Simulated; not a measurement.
The lawrencium ion Lr0.75+, configuration [Rn] 5f14 7s1.25 7p1 (fractional occupations, a model configuration).

All-electron calculation, Dirac Kohn-Sham, LDA (Slater exchange, Perdew-Wang correlation), spin-unpolarised, spherical densities, finite nucleus; open shells fill j = l - 1/2 first; Fermi nuclear charge, rms radius 5.95 fm (estimated from 0.836 A^(1/3) + 0.57 fm). Program: a radial shooting solver on a logarithmic mesh with Libxc functionals.

Energy parts (Ry):
total: -75416.2503
kinetic: 99210.3417
electron-nucleus: -201079.8764
Hartree: 27605.0874
exchange-correlation: -1151.8031

Orbitals (lengths in bohr, moments of r in powers of bohr; <r^-3> diverges for s and p1/2):
\begin{tabular}{lrrr}
orbital & occ. & eigenvalue (Ry) & <r^-3> \\ \hline
1s1/2 & 2 & -11256.30 & - \\
2s1/2 & 2 & -2199.527 & - \\
2p1/2 & 2 & -2134.211 & - \\
2p3/2 & 4 & -1632.740 & 53680 \\
3s1/2 & 2 & -574.7326 & - \\
3p1/2 & 2 & -543.7358 & - \\
3p3/2 & 4 & -424.8480 & 14000 \\
3d3/2 & 4 & -375.9232 & 2522 \\
3d5/2 & 6 & -353.6209 & 1800 \\
4s1/2 & 2 & -155.8963 & - \\
4p1/2 & 2 & -141.2356 & - \\
4p3/2 & 4 & -108.5187 & 3929 \\
4d3/2 & 4 & -85.38036 & 681.1 \\
4d5/2 & 6 & -79.67834 & 470.5 \\
4f5/2 & 6 & -49.15871 & 123.9 \\
4f7/2 & 8 & -47.54658 & 113.9 \\
5s1/2 & 2 & -36.89116 & - \\
5p1/2 & 2 & -30.68228 & - \\
5p3/2 & 4 & -21.93534 & 1042 \\
5d3/2 & 4 & -12.85322 & 156.5 \\
5d5/2 & 6 & -11.57387 & 105.6 \\
6s1/2 & 2 & -5.71146 & - \\
6p1/2 & 2 & -3.81256 & - \\
6p3/2 & 4 & -2.44700 & 148.2 \\
5f5/2 & 6 & -1.49954 & 15.86 \\
5f7/2 & 8 & -1.30376 & 14.04 \\
7s1/2 & 1.25 & -0.79478 & - \\
7p1/2 & 1 & -0.47922 & - \\
7p3/2 & 0 & -0.36533 & 13.15 \\
\end{tabular}

The highest occupied level is 7p1/2 at -6.520 eV. Summed over all electrons, <r^2> = 79.12 bohr^2, which gives a Langevin (diamagnetic) susceptibility term of -62.7 x 10^-6 cm^3/mol. The density falls to 0.001 e/bohr^3 at r = 4.88 bohr.

Timing: the run behind this took 0.23 s of wall time on one thread (processor not recorded).
